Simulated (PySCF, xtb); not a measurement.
1-bromo-1-fluorocyclopropane (C3H4BrF), SMILES BrC1(F)CC1.

Harmonic wavenumbers (cm⁻¹) from GFN2-xTB in xtb at its own minimum, in rising order: 244, 265, 292, 432, 477, 783, 834, 910, 991, 1008, 1073, 1079, 1131, 1148, 1344, 1408, 1458, 3094, 3095, 3105, 3119.

Q: What does B3LYP-D3(BJ)/def2-SVP (PySCF) give at its own minimum? (An estimate is asked for; the answer gives what the named calculation found.)

A: 263, 284, 317, 461, 498, 755, 827, 889, 978, 1017, 1044, 1078, 1163, 1199, 1329, 1415, 1480, 3134, 3135, 3233, 3240. Paired by order, the mean absolute difference is 32 cm⁻¹ and the zero-point energies are 39.0 and 39.7 kcal/mol.
